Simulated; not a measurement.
Q: Bk+, configuration [Xe] 4f14 5d10 5f9 6s1.75 6p6 7s1 6f0.25 (fractional occupations, a model configuration). All-electron calculation, scalar-relativistic Kohn-Sham, r2SCAN, spin-unpolarised, spherical densities, finite nucleus; meta-GGA in the generalised Kohn-Sham scheme; Fermi nuclear charge, rms radius 5.82 fm (estimated from 0.836 A^(1/3) + 0.57 fm). Program: a radial shooting solver on a logarithmic mesh with Libxc functionals. Some entries of the table are withheld. Estimate them.

orbital  occ.  eigenvalue (eV)  <1/r> (bohr^-1)  r(max) (bohr)
1s          2        -132211.2            135.3            (1)
2s          2        -25280.78            31.95        0.04442
2p          6        -20597.31            25.86        0.03857
3s          2        -6512.929            11.73         0.1261
3p          6        -5224.872            10.03         0.1302
3d         10        -4192.777            9.234         0.1069
4s          2        -1725.021            5.128         0.2802
4p          6        -1303.891            4.454         0.3018
4d         10        -908.9556            4.018         0.3045
4f         14        -502.6518            3.676         0.2624
5s          2        -398.8855            2.341         0.5756
5p          6              (2)            2.007            (3)
5d         10        -132.9013            1.682         0.7170
6s       1.75              (4)              (5)          1.216
6p          6         -33.3398           0.7740          1.468
5f          9         -12.4565            1.108         0.8946
7s          1         -10.1759           0.3499          3.149
6f       0.25          -1.6641          0.09505          11.18

A: 
(1) 1s r(max) (bohr): 0.007358
(2) 5p eigenvalue (eV): -266.0441
(3) 5p r(max) (bohr): 0.6413
(4) 6s eigenvalue (eV): -64.5380
(5) 6s <1/r> (bohr^-1): 0.9936

Cost: the run behind this needed 0.23 s of wall time on one thread (processor not recorded).
